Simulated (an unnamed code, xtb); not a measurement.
# Ranking isomers of C3H10O2Si

9 gas-phase structures of C3H10O2Si, found in a search over its isomers (lower ones may exist). Each was relaxed with GFN2-xTB; where two conformers were screened, the lower at r2SCAN-D4/def2-SVP//GFN2-xTB is listed:

A. `CC(C)[SiH](O)O`, a singlet
B. `CCO[Si@H](C)O`, a singlet
C. `CC[Si](C)(O)O`, a singlet
D. `CCC[SiH](O)O`, a singlet
E. `CO[SiH](C)OC`, a singlet
F. `CCCO[SiH2]O`, a singlet
G. `CC[Si@H](O)OC`, a singlet
H. `CCO[SiH2]OC`, a singlet
I. `CC(C)O[SiH2]O`, a singlet

Question: Which do you expect lowest at r2SCAN-D4/def2-SVP//GFN2-xTB, and how would the others follow?

Answer: Calculated order at r2SCAN-D4/def2-SVP//GFN2-xTB: C (0.0), D (11.8), A (13.5), B (16.9), G (22.9), I (25.6), F (30.2), E (32.1), H (41.1) kcal/mol.

Energies above the lowest of each column, in kcal/mol; the last columns are at r2SCAN-D4/def2-SVP geometries and were run for some of them only (a dash: not run or not comparable):

| structure | GFN2-xTB | HF/STO-3G | r2SCAN-D4/def2-SVP//GFN2-xTB | r2SCAN-D4/def2-SVP | CCSD(T)/def2-SVP + ΔMP2/def2-TZVPP |
| --- | --- | --- | --- | --- | --- |
| C | 17.5 | 0.0 | 0.0 | 0.0 | 0.0 |
| D | 8.9 | 12.7 | 11.8 | 11.5 | 11.2 |
| A | 8.6 | 15.4 | 13.5 | 12.9 | – |
| B | 11.1 | 8.4 | 16.9 | 16.4 | – |
| G | 15.4 | 12.4 | 22.9 | – | – |
| I | 0.0 | 20.6 | 25.6 | – | – |
| F | 1.6 | 21.3 | 30.2 | – | – |
| E | 17.9 | 11.1 | 32.1 | – | – |
| H | 9.2 | 23.0 | 41.1 | – | – |

CCSD(T)/def2-SVP + ΔMP2/def2-TZVPP puts C lowest of those it was run on; GFN2-xTB picks I. Flexible structures stand in one conformer each, not always the lowest. Frequencies (r2SCAN-D4/def2-SVP) were run for C, D alone. ΔMP2 is the change of the MP2 energy from the smaller to the larger basis.

Over these structures GFN2-xTB departs from r2SCAN-D4/def2-SVP//GFN2-xTB by 12.0 kcal/mol on average once a common shift is removed. The r2SCAN-D4/def2-SVP//GFN2-xTB energy: about 9.7 s on a shared host (unnamed code).

Hardware used for the timed runs behind this: 2 threads of Intel Xeon at 2.5 GHz (Skylake/Cascade Lake). The machines were shared, and the unnamed code was a development build.
